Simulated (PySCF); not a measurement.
Isomers of C6H7F3NP.

All values: PBE0/pcSseg-1 (PySCF) at GFN2-xTB geometries, gas phase, one conformer each.

Problem. Rank by LUMO energy, lowest first.
A. `[CH3:1][CH2:2][n:3]1[cH:4][p:5][c:6]([C:7]([F:8])([F:9])[F:10])[cH:11]1` with C1–C2–N3–C4 -87°
B. `[CH2:1]=[CH:2][P:3]([CH2:4][C:5]#[N:6])[CH2:7][C:8]([F:9])([F:10])[F:11]` with C1–C2–P3–C4 35°, C2–P3–C4–C5 -80°, C2–P3–C7–C8 170°
C. `[CH3:1][P:2]([n:3]1[cH:4][cH:5][cH:6][cH:7]1)[C:8]([F:9])([F:10])[F:11]` with C1–P2–N3–C4 141°

Solution. B (-0.91 eV), A (-0.65 eV), C (-0.12 eV).

Problem. Rank by dipole moment, lowest first.
A. `[CH3:1][P:2]([n:3]1[cH:4][cH:5][cH:6][cH:7]1)[C:8]([F:9])([F:10])[F:11]` with C1–P2–N3–C4 141°
B. `[CH2:1]=[CH:2][P:3]([CH2:4][CH2:5][C:6]#[N:7])[C:8]([F:9])([F:10])[F:11]` with C1–C2–P3–C4 -35°, C2–P3–C4–C5 -168°, P3–C4–C5–C6 -170°
C. `[CH2:1]=[CH:2][P:3]([CH2:4][C:5]#[N:6])[CH2:7][C:8]([F:9])([F:10])[F:11]` with C1–C2–P3–C4 35°, C2–P3–C4–C5 -80°, C2–P3–C7–C8 170°
D. `[CH3:1][CH2:2][n:3]1[cH:4][p:5][c:6]([C:7]([F:8])([F:9])[F:10])[cH:11]1` with C1–C2–N3–C4 -87°

Solution. A (2.18 D), B (3.29 D), C (4.33 D), D (6.21 D).

Problem. Rank by the highest IAO charge on any atom, lowest value first.
A. `[CH2:1]=[CH:2][P:3]([CH2:4][CH2:5][C:6]#[N:7])[C:8]([F:9])([F:10])[F:11]` with C1–C2–P3–C4 -35°, C2–P3–C4–C5 -168°, P3–C4–C5–C6 -170°
B. `[CH3:1][P:2]([n:3]1[cH:4][cH:5][cH:6][cH:7]1)[C:8]([F:9])([F:10])[F:11]` with C1–P2–N3–C4 141°
C. `[CH3:1][CH2:2][n:3]1[cH:4][p:5][c:6]([C:7]([F:8])([F:9])[F:10])[cH:11]1` with C1–C2–N3–C4 -87°

Solution. A (+0.624 e), B (+0.643 e), C (+0.805 e).

All values together:

```tsv
SMILES	μ (D)	HOMO (eV)	LUMO (eV)	lowest IAO charge (e)	highest IAO charge (e)	lowest Hirshfeld charge (e)	highest Hirshfeld charge (e)
CP(n1cccc1)C(F)(F)F	2.18	-6.55	-0.12	-0.626 (C)	+0.643 (P)	-0.169 (C)	+0.218 (P)
C=CP(CCC#N)C(F)(F)F	3.29	-7.71	-0.93	-0.430 (C)	+0.624 (C)	-0.228 (N)	+0.211 (C)
CCn1cpc(C(F)(F)F)c1	6.21	-6.85	-0.65	-0.425 (C)	+0.805 (C)	-0.137 (C)	+0.246 (C)
C=CP(CC#N)CC(F)(F)F	4.33	-7.49	-0.91	-0.490 (C)	+0.810 (C)	-0.220 (N)	+0.254 (C)
```

Conformers: `[CH3:1][P:2]([n:3]1[cH:4][cH:5][cH:6][cH:7]1)[C:8]([F:9])([F:10])[F:11]` with C1–P2–N3–C4 141°; `[CH2:1]=[CH:2][P:3]([CH2:4][CH2:5][C:6]#[N:7])[C:8]([F:9])([F:10])[F:11]` with C1–C2–P3–C4 -35°, C2–P3–C4–C5 -168°, P3–C4–C5–C6 -170°; `[CH3:1][CH2:2][n:3]1[cH:4][p:5][c:6]([C:7]([F:8])([F:9])[F:10])[cH:11]1` with C1–C2–N3–C4 -87°; `[CH2:1]=[CH:2][P:3]([CH2:4][C:5]#[N:6])[CH2:7][C:8]([F:9])([F:10])[F:11]` with C1–C2–P3–C4 35°, C2–P3–C4–C5 -80°, C2–P3–C7–C8 170°.

Run times: 4 timed runs behind this (PBE0/pcSseg-1 NMR shielding; inputs of 18 atoms) took 49 s to 3.1 min of wall time each, on one thread of Arm Neoverse V1 (where recorded). Some hosts were shared, so the times are rough.
